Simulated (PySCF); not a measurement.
**`C1(SC)=C(C)C(S(=O)(=O)Cl)=CC=C1`, C8H9ClO2S2**

Cartesian coordinates in Å; atom numbers follow the order of the lines, from 1:
```xyz
22

C     3.0418    0.8061   -0.5516
S     2.6082   -0.3483    0.7892
C     0.9572   -0.7481    0.2270
C     0.7940   -1.8845   -0.5501
C    -0.4507   -2.2270   -1.0524
C    -1.5372   -1.4189   -0.7658
C    -1.3528   -0.3069    0.0289
S    -2.8139    0.6573    0.3409
O    -3.9297    0.0929   -0.3450
O    -2.9654    1.0075    1.7165
Cl   -2.3636    2.3840   -0.6525
C    -0.1271    0.0741    0.5527
C     0.0145    1.2898    1.3991
H     4.0569    1.1341   -0.3564
H     2.3637    1.6534   -0.5421
H     2.9924    0.2837   -1.5022
H     1.6575   -2.4975   -0.7607
H    -0.5696   -3.1082   -1.6622
H    -2.5269   -1.6309   -1.1364
H    -0.8279    1.3751    2.0802
H     0.9412    1.2478    1.9677
H     0.0272    2.1841    0.7745
```

Theory: PySCF 2.14.0, GIAO PBE0/pcSseg-1 magnetisability, rotational g tensor and spin-rotation constants, non-relativistic, gas phase. Geometry: GFN2-xTB.

**Question.** How diamagnetic is it, and how anisotropic?

**Answer.** Isotropic -2206 × 10⁻³⁰ J/T², or -132.8 × 10⁻⁶ cm³/mol; principal values -3041, -1821, -1755 × 10⁻³⁰ J/T², anisotropy 1254 × 10⁻³⁰ J/T² (root of half the summed squared differences of the principal values). The susceptibility is in cgs units.

**Question.** Split it along the inertial axes a, b, c into diamagnetic and paramagnetic parts about the centre of mass, with the quadrupole moment.

**Answer.** 
```tsv
axis	χ (10⁻⁶ cm³/mol)	diamagnetic (10⁻⁶ cm³/mol)	paramagnetic (10⁻⁶ cm³/mol)	summed x² of all electrons (Å²)	quadrupole Θ (D Å)
a	-106.0	-1331.6	1225.5	655.6	-11.82
b	-120.8	-3190.9	3070.1	217.3	+14.55
c	-171.6	-3703.5	3531.8	96.5	-2.72
```
Anisotropies 2χaa − χbb − χcc = +80.3 and 2χbb − χaa − χcc = +36.1 × 10⁻⁶ cm³/mol. Θ is traceless in Buckingham's convention.

**Question.** And the rotational g tensor?

**Answer.** 
```csv
axis,rotational constant (GHz),g,nuclear part,electronic part
a,1.0167,-0.0297,0.5556,-0.5854
b,0.3719,-0.0110,0.5254,-0.5364
c,0.3206,-0.0003,0.5317,-0.5320
```
Asymmetric top; isotopes 12C, 35Cl, 1H, 16O, 32S; no vibrational averaging.

The PySCF run behind this (22 atoms in its input) took 3.6 min of wall time on one thread of Arm Neoverse N1, with a peak memory of 1.5 GiB. The host was shared, so the time is rough.
